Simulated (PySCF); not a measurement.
**Ce(COT)(OH)2 at several levels of theory**

Computed with PySCF 2.14.0 (density fitting, no spin-orbit coupling) at the geometry relaxed with BP86:

```xyz
21
Ce(COT)(OH)2 (singlet)
Ce    0.0000    0.0000   -0.5604
C     0.9407    1.6085    1.3275
C    -0.4805    1.8003    1.3048
C    -1.6075    0.9335    1.4153
C    -1.7946   -0.4749    1.4355
C    -0.9407   -1.6085    1.3275
C     0.4805   -1.8003    1.3048
C     1.6075   -0.9335    1.4153
C     1.7946    0.4749    1.4355
H     1.4966    2.5528    1.2066
H    -0.7640    2.8579    1.1745
H    -2.5617    1.4804    1.3404
H    -2.8597   -0.7519    1.3728
H    -1.4966   -2.5528    1.2066
H     0.7640   -2.8579    1.1745
H     2.5617   -1.4804    1.3404
H     2.8597    0.7519    1.3728
O     1.5076   -0.0412   -2.0110
H     1.9653   -0.0627   -2.8667
O    -1.5076    0.0412   -2.0110
H    -1.9653    0.0627   -2.8667
```

```tsv
level	basis	state	HOMO (eV)	gap (eV)	charge on Ce1 (e)	population of f-type functions on Ce1 (polarisation alone where 4f lies in the core)	dipole about the centre of mass (D)	largest force component (eV/Å)
BP86	Ce lcecp-2-SVP with ECP46, C def2-SVP, H def2-SVP, O def2-SVP	singlet	–	–	1.00	0.16	2.77	0.01
PBE0	the same	singlet	–	–	1.27	0.16	2.64	0.57
TPSSh	the same	singlet	–	–	1.21	0.15	2.69	0.30
HF	the same	singlet	–	–	1.81	0.15	2.26	1.64
CAM-B3LYP	the same	singlet	–	–	1.19	0.16	2.65	0.50
```

In the lcecp rows the 4f levels are missing from HOMO and gap, and the state counts the valence alone.

Charges are Mulliken's, which hang on the basis. The relaxation used the grid (50, 194), these runs (75, 302) or, all-electron (x2c bases, spin-free X2C Hamiltonian), (99, 590).

**Question.** What does BP86 with Ce lcecp-2-TZVP with ECP46, C def2-TZVP, H def2-TZVP, O def2-TZVP give here?

**Answer.** state singlet, charge on Ce1 (e) 1.55, population of f-type functions on Ce1 (polarisation alone where 4f lies in the core) 0.19, dipole about the centre of mass (D) 2.35, largest force component (eV/Å) 0.32. Time: 2.5 min on 4 threads of Arm Neoverse V1, on a shared host, from free ions and atoms.

No frequency check is given that shows the relaxed geometry to be a minimum.
